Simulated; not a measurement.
Coulomb parameter of the 5f shell of the einsteinium ion Es3+ in the model configuration [Rn] 5f8.5 6d1.5, as a second difference U = [E(n + 1) + E(n - 1) - 2 E(n)] / (1)^2 with all orbitals relaxed. "Bare": the charge of the atom changes with n. "Screened": the 6d shell takes up the change at fixed total charge, which measures U(5f,5f) + U(6d,6d) - 2 U(5f,6d). Calculated with a radial shooting solver on a logarithmic mesh with Libxc functionals: scalar-relativistic Kohn-Sham, LDA (Slater exchange, Perdew-Wang correlation), spin-unpolarised, spherical densities, point nucleus.

case            configuration  E - E(n) (eV)
start        [Rn] 5f8.5 6d1.5          0.000
bare +1      [Rn] 5f9.5 6d1.5        -33.482
bare -1      [Rn] 5f7.5 6d1.5         49.561
screened +1  [Rn] 5f9.5 6d0.5        -13.481
screened -1  [Rn] 5f7.5 6d2.5         16.731

U(bare) = 16.079 eV, U(screened by 6d) = 3.250 eV, against the Slater integral F0(5f,5f) = 23.629 eV with frozen orbitals.

Time and hardware: 5 timed runs behind this needed 0.2 to 0.21 s of wall time each (median 0.21 s), on one thread (processor not recorded).
